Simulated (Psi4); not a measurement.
C6H13BO2, charge +1, doublet, geometry from GFN2-xTB (a state made from the parent by changing its charge; the spin is typed, not shown lowest), with bond 13-3 at 1.3 times its length. Base run: M06-2X/STO-3G in Psi4.

Here is a job for Psi4.
```
memory 2 GB

molecule {
1 2
C    -1.72969277   -0.04080963    0.91568295
C    -0.77626925   -0.14906699   -0.29952640
C    -1.17041749   -1.30441677   -1.18094652
O    -0.74828285    1.05022552   -0.97668833
B     0.21566696    1.87872518   -0.47685827
O     1.00655457    1.19963970    0.40562724
C     0.74172185   -0.15188344    0.37591368
C     0.92774225   -0.80958379    1.71752242
C     1.62917612   -0.83481442   -0.69343194
H    -2.71646651    0.18308109    0.50925777
H    -1.43809812    0.77572084    1.57122338
H    -1.76675386   -0.97679102    1.46323278
H    -2.53084469   -1.15722341   -1.55723382
H    -0.60259359   -1.32287425   -2.10774338
H    -1.07303042   -2.25008196   -0.65470317
H     0.34354091    2.99266504   -0.75959864
H     0.41999245   -0.26780681    2.51149026
H     1.98840654   -0.79926831    1.97561696
H     0.60280030   -1.84620237    1.69442261
H     1.48322898   -0.38257540   -1.67101161
H     2.66149540   -0.66194728   -0.38771189
H     1.43630502   -1.90182591   -0.73258185
}

set {
  basis sto-3g
  reference uks
}

energy('m06-2x')
print_variables()
```

Variants of this job, named by their change:

```
change                                        ΔE vs base (mEh)  SCF cycles  grid points  basis functions        outcome
--------------------------------------------  ----------------  ----------  -----------  ---------------  -------------
base                                                     0.000          12       455088               58      converged
ints_tolerance = 1e-8                                    0.000          12       455088               58      converged
cholesky_tolerance = 1e-6 (with scf_type cd)                 -           -            -               58  too little memory
guess = modhuckel                                        0.000          16       455088               58      converged
dft_radial_points = 99                                  -0.007          12       597879               58      converged
dft_radial_scheme = becke                               -0.006          12       404182               58      converged
e_convergence = 1e-4                                     0.000          12       455088               58      converged
e_convergence = 1e-8                                     0.000          12       455088               58      converged
dft_radial_points = 35                                  -9.483          11       216720               58      converged
level_shift = 0.3                                        0.000          12       455088               58      converged
diis_max_vecs = 3                                        0.000          15       455088               58      converged
dft_pruning_scheme = robust                             -0.007          12       306954               58      converged
scf_type = direct                                        1.869          14       455088               58      converged
```

Open shells are given as the SCF converged; they aren't shown to be the lowest states, and a large step between rows can be another state.

- cholesky_tolerance = 1e-6 (with scf_type cd): ended with `Fatal Error: Disk algorithm for CD JK not implemented.` This comes from the memory given to this run: Psi4 keeps Cholesky vectors in memory alone, and scf_type cd is a valid setting that works in most runs.
